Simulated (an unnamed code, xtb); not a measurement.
One start, two levels: C4H7F (intended: SMILES C/C=C(/C)F), flat 2D drawing with 0.05 A of noise.

```xyz
12

C      0.1615    -1.3988     1.2140
C     -0.4346    -0.2957     0.4867
C      0.3539     0.3564    -0.4838
C     -0.0975     1.3735    -1.2442
F      1.6340    -0.0540    -0.6496
H     -0.7534    -1.6521     1.8029
H      1.0641    -1.3113     0.6556
H      0.5572    -2.1734     1.8429
H     -1.4901     0.0256     0.6431
H      0.7278     1.5197    -1.7541
H     -1.0970     1.2859    -0.6327
H     -0.6260     2.3244    -1.8808
```
Charge 0, spin multiplicity 1.

With GFN2-xTB as run in xtb the first stationary point (minimum) lies 264.1 kcal/mol below the start; the intended bonds are there; point group Cs.

Q: What does PBE0-D3(BJ)/def2-TZVP, restricted in the unnamed code give from the same start?

A: The same connectivity: the first stationary point (minimum) lies 294.3 kcal/mol below the start; the intended bonds are there; point group Cs.
Distances (Å): C1–C2 1.489, C1–H6 1.094, C1–H7 1.090, C1–H8 1.094, C2–C3 1.324, C2–H9 1.085, C3–C4 1.480, C3–F5 1.352, C4–H10 1.094, C4–H11 1.089, C4–H12 1.094; angles (°): C2–C1–H6 111.0, C2–C1–H7 111.4, C2–C1–H8 111.0, H6–C1–H7 108.2, H6–C1–H8 106.8, H7–C1–H8 108.2, C1–C2–C3 125.5, C1–C2–H9 118.4, C3–C2–H9 116.1, C2–C3–C4 128.5, C2–C3–F5 119.7, C4–C3–F5 111.8, C3–C4–H10 110.5, C3–C4–H11 110.5 (the first ones only).  Bonds are judged by distance (1.2 times the sum of covalent radii, 1.32 for bridging hydrogen, 1.5 where pieces are held stiffly; atoms across a flat four-ring of two O, N, S or halogen bridges, and doubly bridged s-block atoms, are not joined).
